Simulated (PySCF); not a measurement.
**Spinor energies of Rf⁹¹⁺ (rutherfordium, charge +91)**

Start: [Ne] 3s2 3p1; 3p1/2 filled at m_j = +1/2. Calculated with PySCF 2.14 in an even-tempered Gaussian basis (17 s from 43 bohr⁻², ratio 2.4; 15 p from 55 bohr⁻², ratio 2.4; 4 d from 180 bohr⁻², ratio 2.6; 4 f from 270 bohr⁻², ratio 2.6): generalised Hartree-Fock with the X2C-1e Hamiltonian and a Gaussian nucleus; one run each with spin-orbit coupling (SO) switched off, then screened by Boettger's factors.

```json
{"spinor shell": "1s1/2", "electrons": "2", "ε, spin-free (eV)": "-167789.3", "ε, screened SO (eV)": "-167610.0", "weight of nominal j (screened SO)": "1.000", "rms radius, screened SO (bohr)": "0.0125"}
{"spinor shell": "2s1/2", "electrons": "2", "ε, spin-free (eV)": "-40579.3", "ε, screened SO (eV)": "-40519.6", "weight of nominal j (screened SO)": "1.000", "rms radius, screened SO (bohr)": "0.0502"}
{"spinor shell": "2p1/2", "electrons": "2", "ε, spin-free (eV)": "-34065.7", "ε, screened SO (eV)": "-39640.7", "weight of nominal j (screened SO)": "1.000", "rms radius, screened SO (bohr)": "0.0414"}
{"spinor shell": "3s1/2", "electrons": "2", "ε, spin-free (eV)": "-16295.4", "ε, screened SO (eV)": "-16277.4", "weight of nominal j (screened SO)": "1.000", "rms radius, screened SO (bohr)": "0.123"}
{"spinor shell": "3p1/2", "electrons": "1", "ε, spin-free (eV)": "-14487.0", "ε, screened SO (eV)": "-16008.3", "weight of nominal j (screened SO)": "1.000", "rms radius, screened SO (bohr)": "0.115"}
```

(1) Where does 2p3/2 lie, and what is the 2p spin-orbit splitting (screened SO)?

```csv
quantity,spin-free,screened SO
E (hartree),-25975.94372,-26190.38375
M_J,1/2,1/2
⟨J²⟩,1.109,0.750
⟨L²⟩,2.000,2.132
⟨S²⟩,0.750,0.881
```

Each row is a mean over spinors that exchange with the open shell spreads, by up to 41.781 eV (2p1/2).

Breit and QED terms are absent; they matter most for the inner s and p1/2 levels.

Densities and radii are taken from the X2C orbitals without a picture-change correction, which distorts them close to the nucleus.

Without spin-orbit coupling the j labels of p, d and f shells carry no meaning; the spin-free column gives the mean over the occupied spinors of each nl shell, and its ⟨J²⟩ belongs to a mixture of degenerate components.

Results:

(1) At -32287.1 eV, 7353.6 eV above 2p1/2.
